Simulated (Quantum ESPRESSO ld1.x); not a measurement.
Rn10+, configuration [Xe] 4f14 5d8.

Calculated with ld1.x of Quantum ESPRESSO 7.5: scalar-relativistic Kohn-Sham, revPBE, spin-unpolarised, spherical densities, point nucleus.

Energy parts (Ry):
| part | energy |
|---|---|
| total | -47059.524 |
| kinetic | 54019.211 |
| electron-nucleus | -117261.369 |
| Hartree | 17012.072 |
| exchange-correlation | -829.439 |

Orbitals (lengths in bohr, moments of r in powers of bohr; r(max) is where P^2 peaks):
orbital,occ.,eigenvalue (Ry),r(max)
1s,2,-7262.50,0.009114
2s,2,-1331.79,0.05338
2p,6,-1130.45,0.04490
3s,2,-335.153,0.1507
3p,6,-278.245,0.1519
3d,10,-223.893,0.1239
4s,2,-88.4413,0.3372
4p,6,-69.8064,0.3576
4d,10,-49.3834,0.3620
4f,14,-27.1234,0.3204
5s,2,-25.7277,0.7165
5p,6,-20.1663,0.7942
5d,8,-13.8660,0.9102

The highest occupied level is 5d at -188.66 eV. Summed over all electrons, <r^2> = 21.58 bohr^2, which gives a Langevin (diamagnetic) susceptibility term of -17.1 x 10^-6 cm^3/mol.

The run behind this took 0.78 s of wall time on one thread (processor not recorded).
